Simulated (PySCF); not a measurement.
2-chlorosilylethanol (C2H7ClOSi), SMILES OCC[SiH2]Cl. Atoms are numbered in the order given.

```xyz
12

O     -2.3881     0.4520     1.0527
C     -2.2358    -0.2849    -0.1516
C     -0.8875    -0.0050    -0.8166
Si     0.4918     0.0237     0.4750
Cl     2.3172    -0.1488    -0.5349
H     -2.4322     1.3920     0.8300
H     -2.2934    -1.3450     0.1421
H     -3.0757    -0.0989    -0.8489
H     -0.6540    -0.7652    -1.5810
H     -0.8932     0.9682    -1.3401
H      0.3736    -1.1319     1.4012
H      0.5438     1.3020     1.2288
```

Geometry: B3LYP-D3(BJ)/def2-SVP. The values are those of a single conformer.

Two levels are set side by side: PBE/pcSseg-1 (PySCF) and KT2/pcSseg-1 (PySCF). GIAO shifts against H2O (¹⁷O), HCl (³⁵Cl), TMS (²⁹Si), TMS (¹H), TMS (¹³C) at the same level; non-relativistic, no solvent, atoms listed together averaged. Without spin–orbit terms, shifts of atoms bonded to Cl or Br come out too high at both levels. Differences are taken from unrounded values.

```tsv
quantity	KT2
δ(¹⁷O) of O1 (ppm)	66.7
δ(¹³C) of C2 (ppm)	67.8
δ(¹³C) of C3 (ppm)	28.8
δ(²⁹Si) of Si4 (ppm)	-0.9
δ(³⁵Cl) of Cl5 (ppm)	-40.8
δ(¹H) of H6 (ppm)	0.33
δ(¹H) of H11, H12 (ppm)	5.61
```

Question: What does PBE give, and how far is it from KT2? (An estimate is asked for; the answer gives what the named calculation found.)

Answer: 
```csv
quantity,PBE,PBE minus KT2
δ(¹⁷O) of O1 (ppm),68.8,2.1
δ(¹³C) of C2 (ppm),68.8,1.1
δ(¹³C) of C3 (ppm),29.0,0.2
δ(²⁹Si) of Si4 (ppm),0.2,1.1
δ(³⁵Cl) of Cl5 (ppm),-39.7,1.2
δ(¹H) of H6 (ppm),0.29,-0.05
"δ(¹H) of H11, H12 (ppm)",5.64,0.03
```

Rough cost on one machine, each run with all the roots and properties that it gave: KT2 against PBE within a factor of 2.
